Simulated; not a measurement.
One geometry of C₃H₉NSi, SMILES `C=CCN[SiH3]`, several functionals.

```yaml
crystal:
  periodic: [false, false, false]
  atoms:
    - {symbol: C, position_ang: [-2.539406, -0.349051, 0.384509]}
    - {symbol: C, position_ang: [-1.383683, -0.035114, -0.183010]}
    - {symbol: C, position_ang: [-0.112149, -0.797691, 0.018084]}
    - {symbol: N, position_ang: [0.958916, 0.012988, 0.567137]}
    - {symbol: Si, position_ang: [2.167176, 0.772374, -0.386987]}
    - {symbol: H, position_ang: [-2.630269, -1.215404, 1.033394]}
    - {symbol: H, position_ang: [-3.435341, 0.238412, 0.220887]}
    - {symbol: H, position_ang: [-1.313084, 0.843427, -0.821808]}
    - {symbol: H, position_ang: [0.230618, -1.199699, -0.943276]}
    - {symbol: H, position_ang: [-0.305265, -1.664809, 0.661024]}
    - {symbol: H, position_ang: [0.721433, 0.428208, 1.454798]}
    - {symbol: H, position_ang: [2.814433, -0.260273, -1.240466]}
    - {symbol: H, position_ang: [1.677562, 1.842680, -1.309297]}
    - {symbol: H, position_ang: [3.149069, 1.383941, 0.545021]}
basis:
  gaussian: {orbitals: def2-TZVPP}
hamiltonian: {xc: {name: LC-wPBE}}
output: {orbitals: {seedname: orbitals}}
```

```sh
$ dft run in.yaml --threads 4 --pin off --events-out ev --progress --plain
```

Output, abridged:

```
Functional definition: LC-wPBE
1514 factors; their error is unknown
503 factors; integrals over basis functions are off by at most 2.8e-5 eV
mean field evaluation 1: about -12616.3686 eV, gradient 5.0e1 eV
mean field evaluation 2: about -12618.2463 eV, gradient 4.2e1 eV
mean field evaluation 4: about -12621.6267 eV, gradient 2.1e0 eV
mean field evaluation 8: about -12621.6415 eV, gradient 1.0e-1 eV
mean field evaluation 16: about -12621.5986 eV, gradient 2.5e-4 eV
mean field -12621.59855219 eV, -463.8351915662 hartree, gradient 2.2e-5 eV, S^2 0.000000; 0 other end points of the search recorded, 0 dependent functions left out
reference -12621.59855220 eV, -463.8351915665 hartree; 24, 24 occupied and 268, 268 virtual orbitals, 1514 factors
Total energy: -12621.59855220 eV, -463.8351915665 hartree
```

Hardware: 4 threads of a server CPU on a shared host. Wall time 3.5 s, peak host memory 0.59 GiB.

Changing it to `hamiltonian: {xc: {name: r2SCAN0}, dispersion: d4}` (abridged; 7.5 s):

```
Functional definition: r2SCAN0
mean field evaluation 16: about -12622.8736 eV, gradient 1.3e-5 eV
mean field -12622.87361483 eV, -463.8820492541 hartree, gradient 1.3e-5 eV, S^2 0.000000
Total energy: -12622.95840944 eV, -463.8851653984 hartree
```

The same input with `hamiltonian: {xc: hse06, dispersion: d4}` (abridged; 4.9 s):

```
Functional definition: HSE06
mean field evaluation 16: about -12617.4718 eV, gradient 2.4e-4 eV
mean field -12617.47176730 eV, -463.6835350186 hartree, gradient 3.2e-5 eV, S^2 0.000000
Total energy: -12617.69262489 eV, -463.6916513853 hartree
```

With the line `hamiltonian: {xc: {name: B2PLYP}}` (abridged; 8 s):

```
Functional definition: B2PLYP
mean field evaluation 16: about -12612.0931 eV, gradient 2.1e-4 eV
mean field -12612.09313928 eV, -463.4858740848 hartree, gradient 6.6e-6 eV, S^2 0.000000
9 core orbitals not correlated: weight in the atoms' cores, before any rotation towards them, 1.000 or more for the frozen orbitals, at most 0.000 for the correlated occupied ones
second order -27.65873840 eV of doubles, -0.00000000 eV of singles
Total energy: -12619.56119423 eV, -463.7603200423 hartree
```

Changing it to `hamiltonian: {xc: pbe0, dispersion: d4}` (abridged; 4.2 s):

```
Functional definition: PBE0
mean field evaluation 16: about -12617.9371 eV, gradient 4.0e-5 eV
mean field -12617.93707436 eV, -463.7006347379 hartree, gradient 4.0e-5 eV, S^2 0.000000
Total energy: -12618.17539908 eV, -463.7093930097 hartree
```

With the line `hamiltonian: {xc: r2scan, dispersion: d4}` and forces (abridged; 6.5 s):

```
Functional definition: r2SCAN
mean field evaluation 16: about -12623.4268 eV, gradient 1.2e-2 eV
mean field -12623.42679084 eV, -463.9023780974 hartree, gradient 4.3e-5 eV, S^2 0.000000
Total energy: -12623.50031558 eV, -463.9050800819 hartree
Atom 0 force    -0.200392    -0.039730     0.093155 eV/Å
Atom 1 force     0.076629     0.081242    -0.092084 eV/Å
Atom 2 force    -0.121992    -0.186855    -0.078257 eV/Å
Atom 3 force     0.198415     0.102569     0.076219 eV/Å
Atom 4 force     0.055538     0.034357    -0.030306 eV/Å
Atom 5 force     0.004591     0.006395    -0.009717 eV/Å
Atom 6 force     0.012671    -0.007951     0.006226 eV/Å
Atom 7 force     0.014779     0.005733    -0.003407 eV/Å
Atom 8 force     0.016722     0.004753    -0.004802 eV/Å
Atom 9 force    -0.007449    -0.008528     0.005792 eV/Å
Atom 10 force    -0.026753     0.012487     0.039070 eV/Å
Atom 11 force    -0.014189     0.022788     0.017538 eV/Å
Atom 12 force     0.013880    -0.015511     0.005742 eV/Å
Atom 13 force    -0.022448    -0.011749    -0.025170 eV/Å
Dipole moment:    -0.166529    -0.025170     0.115081 e Å
```

HSE06 is the plane-wave form, built on full-range PBE exchange.
